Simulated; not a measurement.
Ligand exchange: SiH(CH3)2(SiH3) + C2H3FI2 → SiH(CH3)(SiH3)F + C3H6I2

Gas-phase species: SiH(CH3)2(SiH3), singlet; C2H3FI2 `FC(I)CI`, singlet; SiH(CH3)(SiH3)F, singlet; C3H6I2 (1,2-diiodopropane) `CC(I)CI`, singlet. The partners trade CH3 for F: Si–CH3 and C–F bonds give way to Si–F and C–CH3.

Shapes, held fixed at every level: PBE0-D4/def2-TZVP. Flexible molecules stand in one conformer, not always the lowest. Programs: an electronic-structure code. The zero-point and thermal change to 298 K, harmonic and unscaled (PBE0-D4/def2-TZVP), is +4.5 kJ/mol.

```json
{"level": "HF/def2-SVP", "kind": "Hartree–Fock", "ΔH(298 K) (kJ/mol)": "-174.4", "less CCSD(T)/def2-TZVPP": "+9.6"}
{"level": "PBE-D4/def2-TZVPP", "kind": "GGA", "ΔH(298 K) (kJ/mol)": "-161.0", "less CCSD(T)/def2-TZVPP": "+23.0"}
{"level": "B3LYP-D4/def2-TZVPP", "kind": "global hybrid", "ΔH(298 K) (kJ/mol)": "-174.3", "less CCSD(T)/def2-TZVPP": "+9.7"}
{"level": "MP2/def2-TZVPP", "kind": "perturbation theory", "ΔH(298 K) (kJ/mol)": "-195.6", "less CCSD(T)/def2-TZVPP": "-11.6"}
{"level": "CCSD(T)/def2-SVP", "kind": "coupled cluster or CI", "ΔH(298 K) (kJ/mol)": "-171.8", "less CCSD(T)/def2-TZVPP": "+12.2"}
{"level": "CCSD/def2-TZVPP", "kind": "coupled cluster or CI", "ΔH(298 K) (kJ/mol)": "-185.5", "less CCSD(T)/def2-TZVPP": "-1.5"}
{"level": "CCSD(T)/def2-TZVPP", "kind": "coupled cluster or CI", "ΔH(298 K) (kJ/mol)": "-184.0", "less CCSD(T)/def2-TZVPP": "0.0"}
```

The highest level, CCSD(T)/def2-TZVPP, gives ΔH(298 K) = -184.0 kJ/mol; the levels span -195.6 to -161.0. The column of differences is taken from that level and isn't an error. No measured value is set beside it here. For atoms past krypton def2 sets carry core potentials with scalar relativity. Outer-core shells of I are correlated, in sets that cover them unevenly.

Timing: 20 timed runs behind this (inputs of 8 to 14 atoms) needed 1.6 s to 6.3 min of wall time each (median 6.8 s), on 2 to 4 threads of various AMD EPYC and Intel Xeon processors (where recorded), plus one NVIDIA H100 GPU for 5 of the runs. Some hosts and some GPUs were shared with other jobs. The program was a development build.
